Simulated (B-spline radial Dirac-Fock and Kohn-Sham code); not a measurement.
# Sg⁶⁺: photoemission with 1370 eV photons

System: the Sg⁶⁺ ion, configuration [Rn] 5f14 (predicted ground configuration).

Method: the independent-particle Dirac-Slater model, thresholds from Dirac-Fock. Computed with a radial finite-basis atomic code. The asymmetry parameter β is from the dipole term alone. Kinetic energies are from the vacuum level.

| subshell | electrons | binding (eV) | kinetic (eV) | σ (kb) | β |
| --- | --- | --- | --- | --- | --- |
| 4d5/2 | 6 | 1328.0 | 42.00 | 311 | -0.17 |
| 4f5/2 | 6 | 867.0 | 503.0 | 733 | 0.53 |
| 4f7/2 | 8 | 841.7 | 528.3 | ? | ? |
| 5s | 2 | 681.0 | 689.0 | 13.2 | 0.71 |
| 5p1/2 | 2 | 583.0 | 787.0 | 8.51 | 0.34 |
| 5p3/2 | 4 | 441.0 | 929.0 | 52.6 | 0.77 |
| 5d3/2 | 4 | 296.9 | 1073.1 | 56.6 | 0.58 |
| 5d5/2 | 6 | 275.9 | 1094.1 | 87.9 | 1.07 |
| 5f5/2 | 6 | 109.0 | 1261.0 | 84.1 | 0.96 |
| 5f7/2 | 8 | 105.3 | 1264.7 | 107 | 1.00 |
| 6s | 2 | 171.9 | 1198.1 | 3.47 | 0.95 |
| 6p1/2 | 2 | 136.7 | 1233.3 | 2.15 | 0.71 |
| 6p3/2 | 4 | 108.3 | 1261.7 | 10.3 | 0.94 |

Problem. What are σ and β for 4f7/2?

Solution. σ = 948 kb, the largest of all subshells and 39 % of the total, and β = 0.58.

Run: 5.4 s of CPU time on 1 thread of Intel(R) Xeon(R) Platinum 8488C (shared host), peak memory 0.45 GiB.
